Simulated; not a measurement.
PBE against PBE0 for W(O)2(OH)2. Each level is taken at its own relaxed geometries (where no basis is named, def2-TZVP with def2 ECPs; DFT functionals carry a dispersion term only where D3 is named).

The structure compared is the lowest at PBE0 among those that both levels reach and that pass the checks made (modes over 15 cm⁻¹, clear bonding, no singlet with degenerate open orbitals and, where defined, T1 under 0.022 for singlets or 0.03 for open shells and <S²> within 0.1 of the pure value). Its geometry at PBE0:

```xyz
7

W      0.3488    -0.0070     0.0532
O      1.5306     0.5450    -1.0441
O      1.1270    -0.5985     1.4495
O     -0.6426    -1.4054    -0.7229
H     -0.5969    -1.6657    -1.6456
O     -0.7729     1.4341     0.5069
H     -0.9940     1.6976     1.4030
```
Charge 0, spin multiplicity 1.

```tsv
quantity	PBE	r2SCAN	B3LYP (VWN5)	PBE0	PBE − PBE0
mean O–H bond of the singlet (Å)	0.971	0.963	0.963	0.960	+0.012
shortest O–W bond of the singlet (Å)	1.726	1.716	1.716	1.704	+0.022
longest O–W bond of the singlet (Å)	1.902	1.889	1.894	1.882	+0.020
highest mode of the singlet (cm⁻¹)	3745	3844	3845	3907	-162
harmonic zero-point energy of the singlet (kcal/mol)	19.83	20.31	20.29	20.63	-0.80
```

From some starts the two end differently, for example:
- multiplicity 3: PBE gives same bonds, four-coordinate with largest angles of 120° and 119° (C2v minimum); PBE0 gives same bonds, four-coordinate with largest angles of 118° and 117° (C1 minimum, +83.3 kcal/mol above the structure compared).

Open shells are unrestricted. Singlets are unrestricted at PBE, r2SCAN, B3LYP (VWN5), PBE0. Only some starts were tried; other isomers or loose complexes may lie lower. Multiplicity 5 is left out (unconverged or unlike at the two levels, or too high above the lowest end found). Modes are matched by rank, not by symmetry. The multiplicity alone is fixed; the levels may sit in different spatial states. 

PBE0 is itself an approximate functional, so these are differences between two approximations. Differences are taken before rounding.
Like structures have the same bonds, angles within 12° and torsions within 30°; open shells and d-metal species must also agree within 0.045 Å and 12 % in the top mode, and such a diatomic may not be both longer by over 0.015 Å and stiffer by over 3 % at one level, to screen out the grossest mismatches of electronic state.
Spin–orbit coupling is left out, which matters for heavy atoms.
Bonds are judged by distance (1.2 times the sum of covalent radii, 1.32 for bridging hydrogen, 1.5 where pieces are held stiffly; atoms across a flat four-ring of two O, N, S or halogen bridges, and doubly bridged s-block atoms, are not joined).
